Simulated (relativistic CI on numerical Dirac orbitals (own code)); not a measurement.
## Calculated levels, Es II

Computed by Dirac-Coulomb-Breit CI, KLI orbitals optimised for each configuration, a model potential for QED, valence Slater integrals scaled by 0.85, P86 correlation estimate, and configurations built on the next ion tied to the tabulated ionisation energy (semi-empirical) (own radial code, finite nucleus).

Configurations in the expansion (outside the closed core [Rn]): 5f11 7s, 5f11 6d, 5f11 7p, 5f11 7d, 5f11 8s, 5f11 6f, 5f11 7f, 5f10 7s2, 5f12, 5f10 7s 6d, 5f10 7s 7p, 5f11 8p, 5f9 7s2 6d, 5f11 9s, 5f11 8d, 5f11 9p, 5f11 9d, 5f10 7s 8s, 5f11 8f, 5f10 8s2. Levels of other configurations are missing.

| No. | Configuration | Term | J | E (cm⁻¹) | % | Next component (%) | Landé g |
| --- | --- | --- | --- | --- | --- | --- | --- |
| 1 | 5f11 7s | 5I° | 8 | 0.0 | 90 | 9 3K° | 1.238 |
| 2 | 5f11 7s | 3I° | 7 | 1326.9 | 66 | 23 5I° | 1.137 |
| 3 | 5f10 7s2‡ | 5I | 8 | 5961.1 | 75 | 22 3K | 1.215 |
| 4 | 5f11 7s | 3G° | 5 | 8728.6 | 40 | 39 5F° | 1.237 |
| 5 | 5f11 7s | 3F° | 4 | 9396.9 | 26 | 21 1G° | 1.038 |
| 6 | 5f11 7s | 3H° | 6 | 10207.9 | 48 | 27 5I° | 1.170 |
| 7 | 5f11 7s | 1H° | 5 | 10874.5 | 28 | 24 3H° | 1.016 |
| 8 | 5f11 7s | 5I° | 7 | 11168.9 | 72 | 25 3I° | 1.165 |
| 9 | 5f10 7s 6d‡ | 7H | 8 | 11506.4 | 43 | 24 7I | 1.300 |
| 10 | 5f11 7s | 3I° | 6 | 11857.7 | 57 | 33 5I° | 1.048 |
| 11 | 5f10 7s 6d‡ | 7I | 9 | 12066.0 | 60 | 17 5K | 1.286 |
| 12 | 5f10 7s 6d‡ | 7G | 7 | 12294.9 | 42 | 21 7H | 1.333 |
| 13 | 5f11 7s | 3P° | 2 | 13662.3 | 34 | 30 5S° | 1.499 |
| 14 | 5f10 7s 6d‡ | 7K | 10 | 13749.3 | 60 | 20 5L | 1.256 |
| 15 | 5f11 7s | 3D° | 1 | 14187.0 | 32 | 23 3S° | 1.020 |
| 16 | 5f10 7s 6d‡ | 5H | 7 | 14888.1 | 23 | 22 7G | 1.242 |
| 17 | 5f10 7s 6d‡ | 5I | 8 | 15497.8 | 21 | 20 5K | 1.192 |
| 18 | 5f10 7s 6d‡ | 5G | 6 | 15533.7 | 23 | 21 5H | 1.242 |
| 19 | 5f10 7s 6d‡ | 7L | 11 | 15597.4 | 76 | 22 5M | 1.248 |
| 20 | 5f10 7s 6d‡ | 5K | 9 | 15725.1 | 25 | 19 5L | 1.170 |
| 21 | 5f10 7s2‡ | 5I | 7 | 16640.2 | 88 | 10 3K | 1.160 |
| 22 | 5f10 7s 6d‡ | 5L | 10 | 16729.5 | 45 | 17 7L | 1.197 |
| 23 | 5f10 7s2‡ | 3G | 5 | 17173.9 | 41 | 28 5F | 1.201 |
| 24 | 5f10 7s 6d‡ | 3L | 9 | 17766.6 | 33 | 18 5K | 1.137 |
| 25 | 5f11 7s | 5I° | 4 | 18187.6 | 38 | 27 3H° | 0.890 |
| 26 | 5f11 7s | 5F° | 5 | 18259.3 | 30 | 21 3I° | 1.084 |
| 27 | 5f10 7s 6d‡ | 3K | 8 | 18751.8 | 29 | 16 5I | 1.174 |
| 28 | 5f10 7s2‡ | 5I | 6 | 19363.9 | 45 | 31 3H | 1.129 |
| 29 | 5f11 7s | 5G° | 6 | 19572.8 | 38 | 21 3I° | 1.206 |
| 30 | 5f10 7s2‡ | 3D | 2 | 19652.3 | 28 | 25 3P | 1.271 |
| 31 | 5f11 7s | 5F° | 3 | 19906.7 | 46 | 41 3D° | 1.275 |
| 32 | 5f10 7s 6d‡ | 7H | 7 | 20122.9 | 20 | 19 3I | 1.200 |
| 33 | 5f11 7s | 5F° | 2 | 20296.2 | 35 | 23 3D° | 1.011 |
| 34 | 5f10 7s 6d‡ | 7G | 6 | 20418.8 | 18 | 14 5G | 1.191 |
| 35 | 5f11 7s | 3G° | 5 | 20553.1 | 30 | 30 5I° | 1.045 |
| 36 | 5f11 7s | 5F° | 4 | 20949.3 | 63 | 22 3F° | 1.282 |
| 37 | 5f10 7s 6d‡ | 5G | 5 | 21374.2 | 18 | 18 5H | 1.158 |
| 38 | 5f11 7s | 3F° | 3 | 21743.8 | 60 | 15 3G° | 1.073 |
| 39 | 5f11 6d | 5G° | 6 | 22574.5 | 57 | 13 5H° | 1.265 |
| 40 | 5f10 7s 6d‡ | 5D | 4 | 22593.8 | 21 | 20 7P | 1.404 |
| 41 | 5f11 7s | 5S° | 2 | 22612.9 | 42 | 23 3F° | 1.370 |
| 42 | 5f10 7s 6d‡ | 5G | 5 | 22647.0 | 23 | 17 5F | 1.287 |
| 43 | 5f10 7s 6d‡ | 5H | 7 | 22704.3 | 33 | 30 7I | 1.217 |
| 44 | 5f11 6d | 5H° | 7 | 22863.2 | 77 | 12 5I° | 1.254 |
| 45 | 5f10 7s 6d‡ | 5G | 6 | 22908.0 | 19 | 17 7H | 1.243 |

Energies count from the lowest computed level; ° marks odd parity. ‡ marks configurations that were not tied to measured data.

The mean weight of the leading LS term, summed over parents, in these 45 levels is 43 %, and that of the leading jj configuration (from the same eigenvectors) 71 %, so jj coupling describes them better and the LS labels are nominal.

Configurations that consist of the next ion and one excited electron were tied to the tabulated ionisation energy; Rydberg ones are usually within 1,000 to 3,000 cm⁻¹ and the lowest ones within about 6,000 (9,000 in d shells), while levels on excited terms of the next ion carry the error of that term, and the other configurations can be misplaced by 10,000 cm⁻¹ or more. Rates follow the energies as ν³ (E1, M1) or ν⁵ (E2), so rates, branching and lifetimes can be off by large factors. The fine structure of a lone outer electron comes out too small, for d and f at times inverted, and misplaced configurations move strength between like terms.

LS names give the leading component of a level, which can be under half, so a name can repeat, a term be missing and a line seem to break the LS rules.

The calculation behind this took 31 s of wall time on one thread (processor not recorded).
